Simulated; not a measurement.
`[BH2][GeH2][C](C)=N` + `N[AsH2]` → `B[AsH]N` + `C[C](=N)[GeH3]`  (cleavage of the B–Ge bond)

Computed with an electronic-structure code on PBE0-D4/def2-TZVP structures; ΔE is electronic, products minus reactants. CCSD(T)/CBS adds triple-zeta CCSD(T) − MP2 to the extrapolated MP2 energy (def2 sets, frozen cores). DFT in def2-TZVPP. For As, Ge outer-core shells are correlated without core-valence functions, which leaves a few kJ/mol of doubt a bond. Scalar relativity is left out up to krypton. One conformer a species, not always the lowest.

```
             level  ΔE (kJ/mol)
           PBE0-D4        -29.8
SCS-MP2/def2-TZVPP        -27.9
      HF/CBS(def2)        -23.5
    CCSD/CBS(def2)        -27.0
```

Q: What does CCSD(T)/CBS give? (Estimate.)

A: The calculation gave: -28.7 kJ/mol. The listed levels differ from it by -1.1, 0.8, 5.2, 1.7 kJ/mol.

Largest T1 diagnostic among the species: 0.014.

In def2-TZVPP, CCSD(T) changes the Hartree–Fock value by −5.2 kJ/mol (the triples alone add −1.7 kJ/mol) and MP2 changes it by −8.3 kJ/mol.

CCSD(T)/CBS has its own doubt, a few kJ/mol and more with outer-core shells, so smaller differences from it don't rank the levels.

Wall-clock times of runs on species here: PBE0-D4/def2-TZVP vibrational analysis (2 runs), 45 to 77 s each. They ran on 2 threads of Arm Neoverse V2 or Intel Xeon Platinum 8375C. Shared hosts; development build.
